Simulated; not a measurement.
All-electron atom: Cu3+ in [Ar] 3d7.75 4d0.25 (fractional occupations, a model configuration).

All-electron calculation, Dirac Kohn-Sham, LDA (Slater exchange, Perdew-Wang correlation), spin-unpolarised, spherical densities, point nucleus; open shells fill j = l - 1/2 first. Program: a radial shooting solver on a logarithmic mesh with Libxc functionals.

Energy parts (eV):
total: -44883.834
kinetic: 45647.851
electron-nucleus: -107001.195
Hartree: 18195.467
exchange-correlation: -1725.956

Orbitals (lengths in bohr, moments of r in powers of bohr; r(max) is where P^2 peaks):
orbital	occ.	eigenvalue (eV)	<r>	r(max)	<r^4>	small-component weight
1s1/2	2	-8881.276	0.05221	0.03416	0.00003457	1.09e-02
2s1/2	2	-1110.981	0.2355	0.1971	0.007459	2.06e-03
2p1/2	2	-980.6654	0.2044	0.1563	0.005353	2.05e-03
2p3/2	4	-960.2248	0.2077	0.1591	0.005649	2.02e-03
3s1/2	2	-163.3774	0.7053	0.6119	0.5323	4.65e-04
3p1/2	2	-122.7046	0.7283	0.6106	0.6771	4.22e-04
3p3/2	4	-120.0214	0.7382	0.6185	0.7142	4.13e-04
3d3/2	4	-52.4525	0.8414	0.5809	1.862	3.01e-04
3d5/2	3.75	-52.1151	0.8458	0.5835	1.899	2.98e-04
4d3/2	0.25	-16.2070	3.339	2.968	248.3	3.56e-05
4d5/2	0	-16.1792	3.346	2.976	250.1	3.56e-05

The highest occupied level is 4d3/2 at -16.207 eV. Summed over all electrons, <r^2> = 15.59 bohr^2, which gives a Langevin (diamagnetic) susceptibility term of -12.3 x 10^-6 cm^3/mol.

Timing: the calculation behind this took 0.15 s on one thread (processor not recorded).
